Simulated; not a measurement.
Results of a calculation; reference values are marked as such.
Ni18+, 10 electrons, occupied as [Ne] (the NIST ground configuration). Code: a radial shooting solver on a logarithmic mesh with Libxc functionals. Model: Dirac Kohn-Sham, PBEsol, spin-unpolarised, spherical densities, finite nucleus; Fermi nuclear charge, rms radius 3.7757 fm.

Radial electron density D(r) = 4 pi r^2 rho(r):

r (bohr)  D(r) (e/bohr)
0.003104          1.689
0.003883          2.507
0.004858          3.680
0.006029          5.261
0.007543          7.495
0.009437          10.45
0.01171           14.05
0.01465           18.50
0.01833           23.39
0.02275           27.99
0.02846           31.78
0.03561           33.64
0.0442            33.02
0.05529           30.23
0.06917           26.93
0.08585           25.61
0.1074            27.79
0.1344            32.52
0.1668            35.69
0.2086            33.33
0.261             24.57
0.3266            13.48
0.4053            5.366
0.5071            1.338
0.6344           0.1932
0.7873          0.01570
0.985         0.0005082

D(r) has 2 maxima, at r = 0.0377, 0.174 bohr, and minima at 0.0845 bohr, inside which lie 2.15 electrons.

The calculation behind this took 0.05 s on one thread (processor not recorded).
